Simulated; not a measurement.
**Nudged elastic band run: Cl2H5NSi**

input.yaml

```yaml
crystal:
  periodic: [false, false, false]
  atoms:
    - { symbol: Si, position_ang: [-0.508061, -1.177415, -0.416817] }
    - { symbol: H, position_ang: [0.970522, -1.22467, -0.434575] }
    - { symbol: Cl, position_ang: [-1.212933, -2.965645, -1.178105] }
    - { symbol: Cl, position_ang: [-1.16238, -0.966426, 1.538891] }
    - { symbol: H, position_ang: [-1.06918, -0.079343, -1.233512] }
    - { symbol: H, position_ang: [1.593707, 1.17061, 0.416055] }
    - { symbol: "N", position_ang: [0.841355, 1.84989, 0.519973] }
    - { symbol: H, position_ang: [0.165725, 1.454659, 1.17274] }
    - { symbol: H, position_ang: [0.381246, 1.93844, -0.384448] }
basis:
  gaussian: { orbitals: def2-SVP }
hamiltonian:
  xc: b3lyp
  dispersion: d4
neb:
  order_check: false
  images: 1
  f_tol: 0.05
  max_iterations: 60
  climbing: false
  final_atoms:
    - { symbol: Si, position_ang: [-1.19073353, -0.20875474, -0.19250004] }
    - { symbol: H, position_ang: [2.92371411, -0.58258, 0.55557922] }
    - { symbol: Cl, position_ang: [-0.21594928, -1.73618143, -1.22920374] }
    - { symbol: Cl, position_ang: [-1.69877802, -0.99291007, 1.65023469] }
    - { symbol: H, position_ang: [-2.39114731, 0.15126977, -0.97396472] }
    - { symbol: H, position_ang: [2.34405834, -0.81053923, 0.11699534] }
    - { symbol: "N", position_ang: [-0.23929674, 1.18449119, 0.06676719] }
    - { symbol: H, position_ang: [0.55087041, 1.16064735, 0.70538029] }
    - { symbol: H, position_ang: [-0.08273698, 1.83465717, -0.69908624] }
  initial_path:
    images:
      - { positions_ang: [[-0.508061, -1.177415, -0.416817], [0.970522, -1.22467, -0.434575], [-1.212933, -2.965645, -1.178105], [-1.16238, -0.966426, 1.538891], [-1.06918, -0.079343, -1.233512], [1.593707, 1.17061, 0.416055], [0.841355, 1.84989, 0.519973], [0.165725, 1.454659, 1.17274], [0.381246, 1.93844, -0.384448]] }
      - { positions_ang: [[-0.60756671, -0.65173078, -0.08808293], [1.19229326, -0.8347852, 0.40980333], [-0.28463894, -1.85238097, -1.68159929], [-1.18646486, -1.41385064, 1.69270589], [-1.83906165, 0.02840105, -0.50640614], [1.3564349, 0.13262589, 0.33286514], [0.5256967, 1.13959584, 0.0023336], [0.22365213, 1.80224225, 0.70556758], [0.61965617, 1.64998256, -0.86698518]] }
      - { positions_ang: [[-1.19073353, -0.20875474, -0.19250004], [2.92371411, -0.58258, 0.55557922], [-0.21594928, -1.73618143, -1.22920374], [-1.69877802, -0.99291007, 1.65023469], [-2.39114731, 0.15126977, -0.97396472], [2.34405834, -0.81053923, 0.11699534], [-0.23929674, 1.18449119, 0.06676719], [0.55087041, 1.16064735, 0.70538029], [-0.08273698, 1.83465717, -0.69908624]] }
```

Run as:

```bash
$ dft run input.yaml --threads 2 --pin off --max-ram 3072MiB --backend cpu --events-out ev --progress --plain --runs-dir out
```

Output, in part (warnings, iteration lines, the closing report on the highest movable image, with atoms numbered from 0):

```
NEB end point (image 0): max|allowed force component| = 2.702e-2 eV/Å (the criterion of neb.relax_end_points is 1.000e-2)
NEB end point (image 2): max|allowed force component| = 2.741e-2 eV/Å (the criterion of neb.relax_end_points is 1.000e-2)
NEB iter   1: max|band force component| = 2.716e0 eV/Å  barrier→ = 2.2362 eV  barrier← = 2.6305 eV  Δτ_max = 0.2000 Å  (77 SCF iters)
NEB iter   2: max|band force component| = 1.133e0 eV/Å  barrier→ = 1.9069 eV  barrier← = 2.3013 eV  Δτ_max = 0.1330 Å  (30 SCF iters)
NEB iter   3: max|band force component| = 1.667e0 eV/Å  barrier→ = 1.8200 eV  barrier← = 2.2144 eV  Δτ_max = 0.0593 Å  (28 SCF iters)
NEB iter   4: max|band force component| = 2.752e-1 eV/Å  barrier→ = 1.7510 eV  barrier← = 2.1454 eV  Δτ_max = 0.0461 Å  (25 SCF iters)
NEB iter   5: max|band force component| = 4.391e-1 eV/Å  barrier→ = 1.7282 eV  barrier← = 2.1225 eV  Δτ_max = 0.0229 Å  (25 SCF iters)
NEB iter   6: max|band force component| = 5.481e-1 eV/Å  barrier→ = 1.6972 eV  barrier← = 2.0916 eV  Δτ_max = 0.0203 Å  (26 SCF iters)
NEB iter   7: max|band force component| = 5.569e-1 eV/Å  barrier→ = 1.6658 eV  barrier← = 2.0602 eV  Δτ_max = 0.0230 Å  (25 SCF iters)
NEB iter   8: max|band force component| = 7.203e-1 eV/Å  barrier→ = 1.6315 eV  barrier← = 2.0259 eV  Δτ_max = 0.0463 Å  (26 SCF iters)
NEB iter   9: max|band force component| = 6.592e-1 eV/Å  barrier→ = 1.5515 eV  barrier← = 1.9459 eV  Δτ_max = 0.0463 Å  (29 SCF iters)
NEB iter  10: max|band force component| = 5.736e-1 eV/Å  barrier→ = 1.4727 eV  barrier← = 1.8671 eV  Δτ_max = 0.0463 Å  (28 SCF iters)
NEB iter  11: max|band force component| = 5.366e-1 eV/Å  barrier→ = 1.3978 eV  barrier← = 1.7922 eV  Δτ_max = 0.0462 Å  (29 SCF iters)
NEB iter  12: max|band force component| = 4.912e-1 eV/Å  barrier→ = 1.3296 eV  barrier← = 1.7240 eV  Δτ_max = 0.0230 Å  (25 SCF iters)
NEB iter  13: max|band force component| = 4.870e-1 eV/Å  barrier→ = 1.2835 eV  barrier← = 1.6778 eV  Δτ_max = 0.0115 Å  (26 SCF iters)
NEB iter  14: max|band force component| = 4.454e-1 eV/Å  barrier→ = 1.2654 eV  barrier← = 1.6598 eV  Δτ_max = 0.0114 Å  (26 SCF iters)
NEB iter  15: max|band force component| = 4.228e-1 eV/Å  barrier→ = 1.2482 eV  barrier← = 1.6426 eV  Δτ_max = 0.0115 Å  (26 SCF iters)
NEB iter  16: max|band force component| = 3.942e-1 eV/Å  barrier→ = 1.2314 eV  barrier← = 1.6257 eV  Δτ_max = 0.0230 Å  (26 SCF iters)
NEB iter  17: max|band force component| = 3.422e-1 eV/Å  barrier→ = 1.1995 eV  barrier← = 1.5938 eV  Δτ_max = 0.0459 Å  (25 SCF iters)
NEB iter  18: max|band force component| = 2.635e-1 eV/Å  barrier→ = 1.1430 eV  barrier← = 1.5373 eV  Δτ_max = 0.0916 Å  (24 SCF iters)
NEB iter  19: max|band force component| = 1.777e-1 eV/Å  barrier→ = 1.0765 eV  barrier← = 1.4708 eV  Δτ_max = 0.1823 Å  (28 SCF iters)
NEB iter  20: max|band force component| = 1.325e-1 eV/Å  barrier→ = 1.0264 eV  barrier← = 1.4207 eV  Δτ_max = 0.1815 Å  (28 SCF iters)
NEB iter  21: max|band force component| = 3.303e-1 eV/Å  barrier→ = 0.9713 eV  barrier← = 1.3657 eV  Δτ_max = 0.0918 Å  (28 SCF iters)
NEB iter  22: max|band force component| = 2.282e-1 eV/Å  barrier→ = 0.9302 eV  barrier← = 1.3245 eV  Δτ_max = 0.0915 Å  (25 SCF iters)
NEB iter  23: max|band force component| = 2.601e-1 eV/Å  barrier→ = 0.8783 eV  barrier← = 1.2726 eV  Δτ_max = 0.0914 Å  (26 SCF iters)
NEB iter  24: max|band force component| = 3.110e-1 eV/Å  barrier→ = 0.8166 eV  barrier← = 1.2109 eV  Δτ_max = 0.0913 Å  (28 SCF iters)
NEB iter  25: max|band force component| = 3.327e-1 eV/Å  barrier→ = 0.7426 eV  barrier← = 1.1369 eV  Δτ_max = 0.0920 Å  (26 SCF iters)
NEB iter  26: max|band force component| = 3.821e-1 eV/Å  barrier→ = 0.6515 eV  barrier← = 1.0459 eV  Δτ_max = 0.0458 Å  (26 SCF iters)
NEB iter  27: max|band force component| = 4.047e-1 eV/Å  barrier→ = 0.6052 eV  barrier← = 0.9996 eV  Δτ_max = 0.0229 Å  (25 SCF iters)
NEB iter  28: max|band force component| = 4.025e-1 eV/Å  barrier→ = 0.5828 eV  barrier← = 0.9771 eV  Δτ_max = 0.0115 Å  (25 SCF iters)
NEB iter  29: max|band force component| = 4.004e-1 eV/Å  barrier→ = 0.5709 eV  barrier← = 0.9653 eV  Δτ_max = 0.0057 Å  (23 SCF iters)
NEB iter  30: max|band force component| = 3.890e-1 eV/Å  barrier→ = 0.5654 eV  barrier← = 0.9598 eV  Δτ_max = 0.0029 Å  (23 SCF iters)
NEB iter  31: max|band force component| = 3.810e-1 eV/Å  barrier→ = 0.5634 eV  barrier← = 0.9577 eV  Δτ_max = 0.0025 Å  (23 SCF iters)
NEB iter  32: max|band force component| = 3.741e-1 eV/Å  barrier→ = 0.5588 eV  barrier← = 0.9531 eV  Δτ_max = 0.0029 Å  (23 SCF iters)
NEB iter  33: max|band force component| = 3.654e-1 eV/Å  barrier→ = 0.5565 eV  barrier← = 0.9508 eV  Δτ_max = 0.0028 Å  (24 SCF iters)
NEB iter  34: max|band force component| = 3.579e-1 eV/Å  barrier→ = 0.5536 eV  barrier← = 0.9479 eV  Δτ_max = 0.0050 Å  (24 SCF iters)
NEB iter  35: max|band force component| = 3.450e-1 eV/Å  barrier→ = 0.5488 eV  barrier← = 0.9431 eV  Δτ_max = 0.0115 Å  (24 SCF iters)
NEB iter  36: max|band force component| = 3.339e-1 eV/Å  barrier→ = 0.5379 eV  barrier← = 0.9322 eV  Δτ_max = 0.0227 Å  (26 SCF iters)
NEB iter  37: max|band force component| = 2.847e-1 eV/Å  barrier→ = 0.5143 eV  barrier← = 0.9086 eV  Δτ_max = 0.0459 Å  (24 SCF iters)
NEB iter  38: max|band force component| = 2.776e-1 eV/Å  barrier→ = 0.4660 eV  barrier← = 0.8604 eV  Δτ_max = 0.0887 Å  (25 SCF iters)
NEB iter  39: max|band force component| = 2.086e-1 eV/Å  barrier→ = 0.3777 eV  barrier← = 0.7721 eV  Δτ_max = 0.1804 Å  (25 SCF iters)
NEB iter  40: max|band force component| = 1.972e-1 eV/Å  barrier→ = 0.2234 eV  barrier← = 0.6178 eV  Δτ_max = 0.0740 Å  (28 SCF iters)
NEB iter  41: max|band force component| = 1.642e-1 eV/Å  barrier→ = 0.1776 eV  barrier← = 0.5719 eV  Δτ_max = 0.0322 Å  (26 SCF iters)
NEB iter  42: max|band force component| = 1.647e-1 eV/Å  barrier→ = 0.1691 eV  barrier← = 0.5635 eV  Δτ_max = 0.0162 Å  (24 SCF iters)
NEB iter  43: max|band force component| = 1.132e-1 eV/Å  barrier→ = 0.1609 eV  barrier← = 0.5553 eV  Δτ_max = 0.0162 Å  (26 SCF iters)
NEB iter  44: max|band force component| = 6.730e-2 eV/Å  barrier→ = 0.1550 eV  barrier← = 0.5494 eV  Δτ_max = 0.0144 Å  (26 SCF iters)
NEB iter  45: max|band force component| = 5.470e-2 eV/Å  barrier→ = 0.1584 eV  barrier← = 0.5528 eV  Δτ_max = 0.0038 Å  (22 SCF iters)
NEB iter  46: max|band force component| = 2.683e-2 eV/Å  barrier→ = 0.1587 eV  barrier← = 0.5531 eV  Δτ_max = 0.0000 Å  (49 SCF iters)
Total energy: -34486.86069325 eV, -1267.3687544433 hartree
Atom 0 at    -0.838825    -0.347918    -0.035546 Å, force    -0.154603     0.415049     0.123986 eV/Å
Atom 1 at     1.778146    -0.690916    -0.832785 Å, force     0.517505     0.256490    -0.060222 eV/Å
Atom 2 at    -0.322009    -2.358515    -0.394623 Å, force     0.436138     0.339315     0.157973 eV/Å
Atom 3 at    -2.053258    -0.557000     1.623963 Å, force    -0.317538     0.070194     0.026786 eV/Å
Atom 4 at    -1.409141    -0.007189    -1.351448 Å, force    -0.274565     0.076160     0.020395 eV/Å
Atom 5 at     1.922670     0.004350    -0.535130 Å, force     0.173881    -0.602428    -0.321042 eV/Å
Atom 6 at     0.135291     1.004778     0.416479 Å, force    -0.399490    -0.350239    -0.028691 eV/Å
Atom 7 at     0.207734     1.337046     1.371717 Å, force     0.048349    -0.106153     0.020209 eV/Å
Atom 8 at     0.579392     1.615463    -0.262425 Å, force    -0.029676    -0.098388     0.060607 eV/Å
Dipole moment:     0.222050     0.548895    -0.052603 e Å
```

It converged. No image climbed, so the highest image needn't sit at the top of the path. A band with more images between the same ends climbed to 1.77 eV, so this one has probably stepped over the top. So few images can step over the top or miss a turn of the path. The orbitals stay closed-shell, which can raise the energy where a bond breaks towards radicals; this wasn't checked here.

Final band (atoms are numbered from 1 in the order of the input):

```tsv
image	path coordinate (Å)	energy (eV)	Si1–H2 (Å)	H6–N7 (Å)	Si1–N7 (Å)
0	0.00	0.000	1.48	1.02	3.44
1	2.93	0.159	2.76	2.26	1.73
2	5.86	-0.394	4.20	3.26	1.71
```

The run took 35 s on 2 threads of AMD EPYC 9R45 96-Core Processor (Zen 5), on a shared host, peak memory 0.22 GiB.
